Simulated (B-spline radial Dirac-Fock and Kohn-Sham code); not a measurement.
Electron momentum distribution of Cf³⁸⁺: Compton profiles

System: the Cf³⁸⁺ ion, [Kr] 4d10 4f14.

The computed values come from a B-spline atomic structure program: the impulse approximation on relativistic Hartree-Fock (Dirac-Fock) wave functions, averaged over the configuration. pz is in atomic units of momentum; subshell profiles are per electron, for a selection of subshells; open shells are spread over both j values by their weights.

```
 pz   J total   J 4p3/2   J 4d5/2   J 4f7/2
  0     2.375    0.0704    0.0529    0.0404
0.8     2.367    0.0704    0.0529    0.0404
  1     2.362    0.0703    0.0529    0.0404
1.2     2.356    0.0702    0.0529    0.0404
1.4     2.349    0.0701    0.0529    0.0404
1.6     2.341    0.0699    0.0529    0.0404
1.8     2.332    0.0696    0.0529    0.0404
  2     2.321    0.0692    0.0529    0.0404
2.5     2.289    0.0676    0.0528    0.0404
  3     2.249    0.0651    0.0526    0.0404
  4     2.142    0.0572    0.0512    0.0403
  5     2.002    0.0461    0.0482    0.0398
  7     1.647    0.0233    0.0364    0.0366
 10     1.113   0.00711    0.0156    0.0260
 15    0.5800   0.00535   0.00293   0.00970
 20    0.3359   0.00258   0.00239   0.00296
 30    0.1378  0.000416   0.00121  0.000275
 40   0.06742  0.000372  0.000360  3.21e-05
 60   0.02257  0.000139  3.09e-05    < 1e-6
100  0.005581  1.18e-05    < 1e-6    < 1e-6
```

J(0) = 2.375. The 4f7/2 subshell gives the largest part, 14 %.

Mean momentum ⟨p⟩ by subshell (a.u.): 1s1/2 127, 2s1/2 44.9, 2p1/2 57.9, 2p3/2 44.6, 3s1/2 22.0, 3p1/2 26.1, 3p3/2 22.2, 3d3/2 26.6, 3d5/2 25.5, 4s1/2 12.0, 4p1/2 13.5, 4p3/2 12.0, 4d3/2 13.5, 4d5/2 13.1, 4f5/2 14.6, 4f7/2 14.3.
